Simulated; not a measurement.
Input (B3LYP/def2-TZVPD):

Input:
```yaml
crystal:
  periodic: [false, false, false]
  atoms:
    - {symbol: Li, position_ang: [-0.00000000, -0.00000000, -1.71462722]}
    - {symbol: Cl, position_ang: [0.00000000, 0.00000000, 0.30258127]}
basis:
  gaussian:
    orbitals: def2-TZVPD
hamiltonian:
  xc: {name: B3LYP}
magnetization: {spin_polarized: true, initial_magnetization: 2}
```

End of the output:

```
integrals: 0.01 GiB planned
461 factors; their error is unknown
mean field: 0.16 GiB planned
mean field evaluation 1: about -12724.9375 eV, gradient 5.9e0 eV
mean field evaluation 2: about -12725.0846 eV, gradient 3.3e0 eV
mean field evaluation 4: about -12725.1416 eV, gradient 1.0e-1 eV
mean field evaluation 8: about -12725.1637 eV, gradient 3.6e-3 eV
mean field evaluation 16: about -12725.1637 eV, gradient 2.7e-5 eV
mean field -12725.16369203 eV, -467.6411402564 hartree, gradient 2.7e-5 eV, S^2 2.003164; 1 other end points of the search recorded, 0 dependent functions left out
reference -12725.16387074 eV, -467.6411468240 hartree; 11, 9 occupied and 52, 54 virtual orbitals, 461 factors
Total energy: -12725.16387074 eV, -467.6411468240 hartree
```

This state (charge 0, triplet) is run at the relaxed geometry of the species with charge 0 and multiplicity 1, and is a spin state other than that species' own.
